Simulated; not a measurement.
Values are calculated unless marked as measured or tabulated.
Minus the highest occupied eigenvalue as an estimate of the ionisation energy, No40+ to No59+. The LB94 potential has the -1/r tail that LDA and GGA lack but no energy functional. Level of theory: Dirac Kohn-Sham, LB94 model potential, spin-unpolarised, spherical densities, finite nucleus; open shells fill j = l - 1/2 first; Fermi nuclear charge, rms radius 5.9 fm (estimated from 0.836 A^(1/3) + 0.57 fm) (a radial shooting solver on a logarithmic mesh with Libxc functionals).

species       configuration   HOMO  -e(HOMO) (eV)  <r> (bohr)  IE, NIST (eV)    kind
No40+    [Kr] 4d10 4f14 5s2  5s1/2         1718.4       0.500           1680  theory
No41+    [Kr] 4d10 4f14 5s1  5s1/2         1766.2       0.497           1730  theory
No42+        [Kr] 4d10 4f14  4f7/2         2071.2       0.284           1920  theory
No43+        [Kr] 4d10 4f13  4f7/2         2148.7       0.282           2010  theory
No44+        [Kr] 4d10 4f12  4f7/2         2227.3       0.279           2110  theory
No45+        [Kr] 4d10 4f11  4f7/2         2307.0       0.277           2200  theory
No46+        [Kr] 4d10 4f10  4f7/2         2387.6       0.274           2290  theory
No47+         [Kr] 4d10 4f9  4f7/2         2469.4       0.272           2380  theory
No48+         [Kr] 4d10 4f8  4f7/2         2552.1       0.270           2470  theory
No49+         [Kr] 4d10 4f7  4f7/2         2635.9       0.268           2570  theory
No50+         [Kr] 4d10 4f6  4f5/2         2747.7       0.261           2680  theory
No51+         [Kr] 4d10 4f5  4f5/2         2834.6       0.259           2760  theory
No52+         [Kr] 4d10 4f4  4f5/2         2922.5       0.257           2860  theory
No53+         [Kr] 4d10 4f3  4f5/2         3011.5       0.255           2950  theory
No54+         [Kr] 4d10 4f2  4f5/2         3101.5       0.253           3050  theory
No55+         [Kr] 4d10 4f1  4f5/2         3192.5       0.251           3140  theory
No56+             [Kr] 4d10  4d5/2         3621.7       0.278           3627  theory
No57+              [Kr] 4d9  4d5/2         3705.2       0.276           3705  theory
No58+              [Kr] 4d8  4d5/2         3789.3       0.275           3790  theory
No59+              [Kr] 4d7  4d5/2         3874.0       0.274           3878  theory

Reference values: NIST Atomic Spectra Database (exp. = measured, semi-emp. = semi-empirical, theory = theoretical value adopted there). Spin polarisation and multiplet splitting are left out.

Beside tabulated values, note that spin-unpolarised runs miss the spin-polarisation part of the exchange energy of open shells.

Time and hardware: 20 timed runs behind this took 0.1 to 0.15 s of wall time each (median 0.12 s), on one thread (processor not recorded).
